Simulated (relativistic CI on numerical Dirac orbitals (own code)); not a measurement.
# Sensitivity of the levels of Pu51+ to α

These numbers are calculated, not measured: Dirac-Coulomb-Breit CI, KLI orbitals optimised for each configuration, derivatives by finite differences, unscaled Slater integrals, QED left out (own radial code, finite nucleus).

CI space (outside the closed core [Ar] 3d10): 4s2.4p6.4d7, 4s2.4p6.4d6.4f, 4s2.4p5.4d8, 4s2.4p4.4d9, 4s.4p6.4d8, 4p6.4d9, 4s.4p5.4d9, 4s2.4p6.4d6.5s. Levels of other configurations are missing.

With x = (α/α₀)² − 1 an excitation energy changes as ω = ω₀ + qx; K = 2q/ω₀ is the relative enhancement. Terms are leading LS components, so labels can repeat.

Lowest level 4s2.4p6.4d7 4F_9/2.

```
              Level  ω₀ (cm⁻¹)   q (cm⁻¹)
 4s2.4p6.4d7 2P_3/2      52235       3421
 4s2.4p6.4d7 2D_5/2      87300       8647
 4s2.4p6.4d7 4F_7/2     485989     521900
 4s2.4p6.4d7 4F_9/2     518866     516800
 4s2.4p6.4d7 4P_3/2     527928     523800
 4s2.4p6.4d7 4P_5/2     539686     526500
 4s2.4p6.4d7 2P_1/2     543177     523100
4s2.4p6.4d7 2H_11/2     560669     516500
 4s2.4p6.4d7 2F_7/2     588742     524000
 4s2.4p6.4d7 2F_5/2     602730     517900
 4s2.4p6.4d7 2D_3/2     684061     524500
 4s2.4p6.4d7 4F_5/2    1004315  1.041e+06
 4s2.4p6.4d7 4P_3/2    1022120  1.045e+06
```

At this charge energies of transitions that change n are usually good to better than 1 %, and those within a shell (Δn = 0) to a few per cent.

Problem. Which transition from the lowest level has the largest |K|?

Solution. 4s2.4p6.4d7 4F_7/2 at 485989 cm⁻¹, K = 2.15.
